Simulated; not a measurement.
Born–Oppenheimer molecular dynamics of CH$_{8}$AlClSi (12 atoms, charge 0, multiplicity 1). It starts from a rough guess of a transition structure, not a stationary point.

All numbers below come from an electronic-structure code, UKS LDA/6-31G.

| Item | Value |
| --- | --- |
| ensemble | NVE (velocity Verlet) |
| time step | 0.5 fs |
| steps asked | 150 |
| starting velocities drawn for | 600 K |
| seed | 201381 |

Frames 2.5 fs apart, positions in Å, forces in eV/Å.

Velocities at 5 fs (Å/ps):

```
Al 8.53 -0.83 8.84
H -28.66 4.65 -19.19
C -1.24 5.10 -1.44
Cl -2.52 0.01 -4.46
H -86.96 37.10 0.30
Si 0.18 -0.99 -0.74
H -6.42 -3.25 -28.01
H 4.20 -4.65 11.11
H -4.58 -10.34 -4.49
H 19.42 -12.38 19.39
H 7.06 -14.73 6.91
H -34.14 -7.60 -28.38
```

```xyz
12
Properties=species:S:1:pos:R:3:forces:R:3 time_fs=5 energy_less_start_eV=-0.266 T=805
Al -0.843 -0.560 0.169 2.53 1.87 -0.89
H -1.754 1.336 -0.187 -0.57 0.31 0.20
C 0.021 -0.930 1.821 0.09 -0.77 1.12
Cl -2.331 -1.590 -0.824 -1.61 -1.10 -0.88
H -1.081 1.220 -0.651 -0.44 0.16 0.51
Si 0.836 0.791 -1.501 1.69 -1.68 1.30
H 0.936 -1.492 1.486 -0.01 0.76 0.27
H 0.225 -0.055 2.486 0.32 -0.32 -0.54
H -0.485 -1.683 2.471 -0.30 0.26 -0.22
H 1.782 1.860 -0.785 -0.87 -0.39 -0.43
H 1.970 -0.309 -1.764 -0.66 0.62 -0.10
H 0.361 1.235 -2.844 -0.17 0.28 -0.35
12
Properties=species:S:1:pos:R:3:forces:R:3 time_fs=7.5 energy_less_start_eV=-0.315 T=845
Al -0.819 -0.561 0.189 1.93 1.77 -1.93
H -1.865 1.361 -0.213 -2.36 0.55 1.46
C 0.018 -0.920 1.821 -0.01 -1.50 1.43
Cl -2.339 -1.591 -0.836 -1.12 -0.76 -0.47
H -1.289 1.314 -0.652 1.44 -0.01 -0.98
Si 0.838 0.787 -1.502 0.97 -1.49 0.60
H 0.919 -1.476 1.426 -0.01 0.70 0.49
H 0.245 -0.075 2.498 0.36 -0.08 -0.36
H -0.501 -1.697 2.451 0.02 0.49 -0.31
H 1.804 1.817 -0.752 -0.89 -0.28 -0.57
H 1.967 -0.326 -1.750 -0.69 0.64 -0.18
H 0.277 1.221 -2.913 0.36 -0.03 0.82
12
Properties=species:S:1:pos:R:3:forces:R:3 time_fs=10 energy_less_start_eV=-0.575 T=1044
Al -0.791 -0.557 0.206 0.96 1.85 -2.71
H -2.086 1.417 -0.177 0.37 0.26 -0.53
C 0.015 -0.917 1.827 -0.09 -1.22 1.08
Cl -2.348 -1.593 -0.849 -0.60 -0.46 -0.11
H -1.441 1.410 -0.688 -0.89 0.01 0.87
Si 0.842 0.780 -1.501 -0.29 -1.24 0.14
H 0.903 -1.421 1.395 0.47 0.11 0.41
H 0.287 -0.099 2.489 0.29 0.40 0.08
H -0.519 -1.686 2.415 -0.04 0.04 0.13
H 1.774 1.760 -0.751 -0.51 0.21 -0.33
H 1.924 -0.307 -1.747 -0.30 0.18 -0.29
H 0.212 1.206 -2.936 0.63 -0.13 1.27
12
Properties=species:S:1:pos:R:3:forces:R:3 time_fs=12.5 energy_less_start_eV=-0.687 T=1132
Al -0.760 -0.549 0.216 0.27 1.76 -3.20
H -2.298 1.489 -0.162 1.06 0.19 -0.97
C 0.012 -0.920 1.840 0.37 -0.24 0.89
Cl -2.359 -1.595 -0.861 -0.15 -0.19 0.20
H -1.634 1.505 -0.682 -1.31 -0.04 1.17
Si 0.846 0.770 -1.500 -1.67 -1.15 0.11
H 0.914 -1.359 1.388 0.60 -0.41 0.30
H 0.344 -0.103 2.484 -0.09 0.26 0.12
H -0.540 -1.673 2.387 -0.15 -0.49 0.63
H 1.715 1.716 -0.768 0.13 0.91 0.16
H 1.866 -0.278 -1.762 0.41 -0.57 -0.43
H 0.183 1.185 -2.887 0.53 -0.03 1.00
12
Properties=species:S:1:pos:R:3:forces:R:3 time_fs=15 energy_less_start_eV=-0.813 T=1229
Al -0.729 -0.537 0.220 -0.13 1.46 -3.29
H -2.465 1.572 -0.191 -1.67 0.01 1.18
C 0.011 -0.924 1.856 1.01 -0.08 1.01
Cl -2.369 -1.599 -0.874 0.22 0.06 0.44
H -1.887 1.599 -0.619 1.55 0.10 -1.09
Si 0.846 0.757 -1.499 -1.76 -1.26 1.00
H 0.957 -1.319 1.401 -0.04 -0.52 0.47
H 0.395 -0.092 2.485 -0.57 -0.16 -0.02
H -0.567 -1.684 2.393 0.28 -0.16 0.47
H 1.662 1.724 -0.777 0.42 1.08 0.36
H 1.829 -0.282 -1.801 0.72 -0.83 -0.43
H 0.183 1.162 -2.782 -0.04 0.31 -0.11
12
Properties=species:S:1:pos:R:3:forces:R:3 time_fs=17.5 energy_less_start_eV=-0.952 T=1335
Al -0.698 -0.522 0.216 -0.42 1.03 -2.97
H -2.705 1.656 -0.170 -0.18 0.02 0.12
C 0.014 -0.930 1.878 1.11 -0.56 0.82
Cl -2.380 -1.602 -0.885 0.53 0.27 0.60
H -2.075 1.698 -0.601 0.18 0.01 -0.06
Si 0.842 0.742 -1.495 -0.18 -1.42 2.34
H 0.998 -1.309 1.441 -0.56 -0.50 0.55
H 0.414 -0.089 2.486 -0.71 -0.12 0.13
H -0.576 -1.704 2.426 0.69 0.40 0.07
H 1.631 1.792 -0.767 0.08 0.34 -0.04
H 1.831 -0.330 -1.865 0.25 -0.17 -0.15
H 0.180 1.159 -2.685 -0.78 0.71 -1.41
12
Properties=species:S:1:pos:R:3:forces:R:3 time_fs=20 energy_less_start_eV=-1.014 T=1385
Al -0.668 -0.504 0.205 -0.60 0.46 -2.33
H -2.962 1.742 -0.137 1.68 0.12 -1.04
C 0.023 -0.937 1.903 0.80 -0.60 0.16
Cl -2.389 -1.605 -0.896 0.77 0.45 0.71
H -2.247 1.798 -0.591 -1.62 -0.14 1.08
Si 0.838 0.724 -1.487 0.57 -0.93 1.84
H 1.009 -1.330 1.513 -0.36 -0.48 0.35
H 0.393 -0.091 2.496 -0.51 0.27 0.39
H -0.548 -1.704 2.466 0.39 0.29 0.07
H 1.605 1.879 -0.759 -0.26 -0.50 -0.44
H 1.848 -0.388 -1.938 -0.31 0.57 0.18
H 0.136 1.194 -2.663 -0.56 0.49 -0.97
12
Properties=species:S:1:pos:R:3:forces:R:3 time_fs=22.5 energy_less_start_eV=-1.154 T=1491
Al -0.640 -0.486 0.190 -0.70 -0.20 -1.53
H -3.137 1.833 -0.154 -0.69 -0.08 0.43
C 0.036 -0.948 1.930 0.45 0.17 -0.34
Cl -2.398 -1.606 -0.906 0.96 0.61 0.78
H -2.496 1.890 -0.529 0.75 0.06 -0.42
Si 0.836 0.703 -1.475 0.11 0.05 0.20
H 1.001 -1.379 1.606 0.30 -0.37 0.05
H 0.341 -0.079 2.527 -0.27 0.26 0.25
H -0.499 -1.689 2.511 -0.38 -0.26 0.37
H 1.564 1.940 -0.777 -0.28 -0.89 -0.52
H 1.848 -0.414 -2.000 -0.50 0.85 0.35
H 0.061 1.257 -2.695 0.26 -0.20 0.37
12
Properties=species:S:1:pos:R:3:forces:R:3 time_fs=25 energy_less_start_eV=-1.083 T=1437
Al -0.613 -0.468 0.171 -0.81 -0.86 -0.73
H -3.350 1.920 -0.150 -1.16 -0.14 0.63
C 0.052 -0.957 1.955 0.12 0.42 -0.11
Cl -2.404 -1.607 -0.914 1.09 0.74 0.82
H -2.705 1.986 -0.487 1.22 0.12 -0.63
Si 0.833 0.683 -1.462 -0.55 0.77 -0.87
H 1.008 -1.448 1.703 0.41 0.08 -0.03
H 0.273 -0.054 2.571 -0.01 -0.23 -0.22
H -0.470 -1.685 2.575 -0.64 -0.14 0.08
H 1.508 1.949 -0.823 -0.04 -0.75 -0.29
H 1.820 -0.391 -2.042 -0.30 0.64 0.32
H -0.001 1.309 -2.708 0.67 -0.64 1.02
12
Properties=species:S:1:pos:R:3:forces:R:3 time_fs=27.5 energy_less_start_eV=-0.924 T=1315
Al -0.588 -0.452 0.150 -0.94 -1.46 0.04
H -3.615 2.000 -0.115 1.78 0.18 -0.83
C 0.068 -0.965 1.979 -0.17 -0.29 0.28
Cl -2.409 -1.607 -0.921 1.19 0.82 0.84
H -2.858 2.087 -0.476 -1.73 -0.21 0.83
Si 0.829 0.665 -1.451 -1.27 1.05 -1.24
H 1.036 -1.512 1.799 -0.13 0.70 0.01
H 0.204 -0.041 2.603 0.32 -0.40 -0.40
H -0.477 -1.688 2.642 -0.35 0.40 -0.65
H 1.451 1.917 -0.886 0.42 -0.07 0.17
H 1.776 -0.333 -2.067 0.25 0.01 0.02
H -0.025 1.325 -2.664 0.60 -0.74 0.93
12
Properties=species:S:1:pos:R:3:forces:R:3 time_fs=30 energy_less_start_eV=-0.856 T=1261
Al -0.564 -0.439 0.129 -1.03 -1.98 0.76
H -3.796 2.088 -0.119 0.18 0.00 -0.06
C 0.083 -0.975 2.005 -0.53 -0.61 -0.01
Cl -2.412 -1.605 -0.926 1.26 0.89 0.84
H -3.093 2.177 -0.426 -0.15 -0.02 0.06
Si 0.822 0.648 -1.443 -1.43 0.88 -0.91
H 1.059 -1.536 1.895 -0.30 0.86 -0.08
H 0.155 -0.049 2.614 0.56 0.00 -0.17
H -0.505 -1.670 2.672 -0.23 0.37 -0.88
H 1.419 1.881 -0.938 0.83 0.66 0.61
H 1.746 -0.274 -2.091 0.80 -0.62 -0.33
H -0.015 1.298 -2.567 0.05 -0.43 0.17
12
Properties=species:S:1:pos:R:3:forces:R:3 time_fs=32.5 energy_less_start_eV=-0.681 T=1127
Al -0.544 -0.430 0.110 -1.12 -2.41 1.43
H -3.978 2.174 -0.122 -2.08 -0.32 0.82
C 0.095 -0.986 2.030 -0.97 0.16 -0.77
Cl -2.412 -1.602 -0.930 1.31 0.94 0.84
H -3.324 2.269 -0.377 2.11 0.30 -0.82
Si 0.813 0.634 -1.436 0.07 0.54 -0.15
H 1.067 -1.512 1.986 0.19 0.37 -0.24
H 0.137 -0.058 2.615 0.53 0.39 0.07
H -0.548 -1.633 2.654 -0.43 -0.18 -0.48
H 1.433 1.879 -0.957 0.71 0.46 0.58
H 1.761 -0.248 -2.132 0.60 -0.51 -0.21
H -0.004 1.248 -2.462 -0.91 0.28 -1.08
```

Of the whole run (75 fs, mean temperature of the second half 1240 K): The conserved energy stayed within 0.22 meV per atom of its start (net change 0.07 meV per atom), so the integration is sound. The kinetic energy rose, since the run started high on the potential surface and went downhill. It ends in pieces (CH6AlClSi + H2), so much of that is their flight and rotation, not heat. A run of 0.075 ps of so small a system gives no equilibrium averages. The orbitals were unrestricted but ended closed-shell. Limits of this set-up: no polarisation functions.

Run time: 7.9 min on 1 thread of Arm Neoverse V1, with other jobs on the host, peak memory 0.13 GiB.
